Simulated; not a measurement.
Problem. The mean radii <r> (bohr) of the occupied orbitals of an atom or ion are listed with their occupations. Calculated with a radial shooting solver on a logarithmic mesh with Libxc functionals: scalar-relativistic Kohn-Sham, r2SCAN, spin-polarised, spherical densities, finite nucleus; meta-GGA in the generalised Kohn-Sham scheme; Fermi nuclear charge, rms radius of each element as measured or else 0.836 A^(1/3) + 0.57 fm.

| orbital | occ. | <r> |
|---|---|---|
| 1s up | 1 | 0.01433 |
| 1s down | 1 | 0.01433 |
| 2s up | 1 | 0.06020 |
| 2s down | 1 | 0.06020 |
| 2p up | 3 | 0.05562 |
| 2p down | 3 | 0.05562 |
| 3s up | 1 | 0.1552 |
| 3s down | 1 | 0.1552 |
| 3p up | 3 | 0.1587 |
| 3p down | 3 | 0.1587 |
| 3d up | 5 | 0.1443 |
| 3d down | 5 | 0.1443 |
| 4s up | 1 | 0.3376 |
| 4s down | 1 | 0.3376 |
| 4p up | 3 | 0.3621 |
| 4p down | 3 | 0.3621 |
| 4d up | 5 | 0.3771 |
| 4d down | 5 | 0.3771 |
| 4f up | 7 | 0.3788 |
| 4f down | 7 | 0.3788 |
| 5s up | 1 | 0.7157 |
| 5s down | 1 | 0.7159 |
| 5p up | 3 | 0.8047 |
| 5p down | 3 | 0.8048 |
| 5d up | 5 | 0.9587 |
| 5d down | 5 | 0.9569 |
| 6s up | 1 | 1.579 |
| 6s down | 1 | 1.575 |
| 6p up | 3 | 1.867 |
| 6p down | 2 | 1.869 |

Name the element and its charge. Open shells, if any, are filled with parallel spins first.

Solution. Z = 89, actinium, charge +4: Ac4+ in [Hg] 6p5. The 1s radius gives Z: for a bare nucleus <r> = (2 gamma + 1)/(2Z) with gamma = sqrt(1 - (Z/c)^2), 0.01416 bohr for Z = 89, and screening makes it slightly larger (0.01433 here). The occupations add up to 85, and the charge is Z minus that.

The run behind this took 0.31 s (wall time) on one thread of Intel Xeon Platinum 8488C. The host was shared with other jobs.
